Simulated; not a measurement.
Consider the redistribution: `F[SiH](F)[SiH3]` + `N=C(O)[SiH2][SeH]` → `N=C(O)[SiH2][SiH3]` + `F[SiH](F)[SeH]`.

Calculated with an electronic-structure code (gas phase, PBE0-D4/def2-TZVP geometries, no zero-point term in ΔE). CCSD(T)/CBS adds triple-zeta CCSD(T) − MP2 to the extrapolated MP2 energy (def2 sets, frozen cores). DFT in def2-TZVPP. For Se outer-core shells are correlated without core-valence functions, which leaves a few kJ/mol of doubt a bond. Scalar relativity is left out up to krypton. One conformer a species, not always the lowest.

`F[SiH](F)[SiH3]`:

```xyz
8

F    -1.700    1.389   -0.442
Si   -0.142    1.063   -0.392
F     0.515    2.084    0.639
Si    0.175   -1.129    0.367
H     0.415    1.371   -1.731
H    -0.464   -2.071   -0.589
H     1.632   -1.414    0.434
H    -0.431   -1.293    1.714
```

`N=C(O)[SiH2][SeH]`:

```xyz
10

N     0.764   -1.445   -0.548
C    -0.189   -0.777   -0.056
O    -1.119   -1.195    0.832
Si   -0.348    1.051   -0.543
Se    0.562    2.369    1.071
H     0.806   -2.409   -0.207
H    -0.944   -2.113    1.082
H     0.330    1.224   -1.844
H    -1.775    1.447   -0.602
H     1.912    1.848    0.815
```

`N=C(O)[SiH2][SiH3]`:

```xyz
12

N    -1.996   -1.460    0.302
C    -0.807   -1.074    0.492
O    -0.292   -1.105    1.736
Si    0.425   -0.387   -0.788
Si    1.047    1.791   -0.203
H    -2.267   -1.390   -0.673
H    -0.986   -1.457    2.316
H     1.615   -1.277   -0.843
H    -0.277   -0.424   -2.098
H    -0.168    2.634   -0.054
H     1.797    1.777    1.079
H     1.909    2.373   -1.267
```

`F[SiH](F)[SeH]`:

Cartesian coordinates in Å:
```
F -1.617 0.017 0.587
Si -0.118 0.447 0.300
F 0.705 -0.029 1.569
Se 0.659 -0.499 -1.584
H -0.040 1.912 0.184
H 0.411 -1.848 -1.056
```

| level | ΔE (kcal/mol) |
| --- | --- |
| PBE0-D4 | -7.3 |
| PBE0 | -7.3 |

Problem. What does CCSD(T)/CBS give? (An estimate is asked.)

Solution. Computed: -7.2 kcal/mol. The listed levels differ from it by -0.1, -0.1 kcal/mol.

Largest T1 diagnostic among the species: 0.015.

In def2-TZVPP, CCSD(T) changes the Hartree–Fock value by −1.1 kcal/mol (the triples alone add −0.2 kcal/mol) and MP2 changes it by −1.1 kcal/mol.

CCSD(T)/CBS has its own doubt, a few kJ/mol and more with outer-core shells, so smaller differences from it don't rank the levels.

Wall-clock times of runs on species here (6 to 12 atoms): PBE0-D4/def2-TZVPP single point (4 runs), 3.2 to 4.3 s each on 2 to 4 threads; PBE0-D4/def2-TZVP relaxation (4 runs), 22 to 83 s each on 2 to 4 threads; PBE0-D4/def2-TZVP vibrational analysis (2 runs), 1.8 to 1.9 min each on 2 threads; CCSD(T)/def2-TZVPP single point (4 runs), 85 s to 4.8 min each on 2 to 4 threads. They ran on Arm Neoverse V1 or Arm Neoverse V2 (where recorded). Some hosts were shared, so the times are rough. The program was a development build.
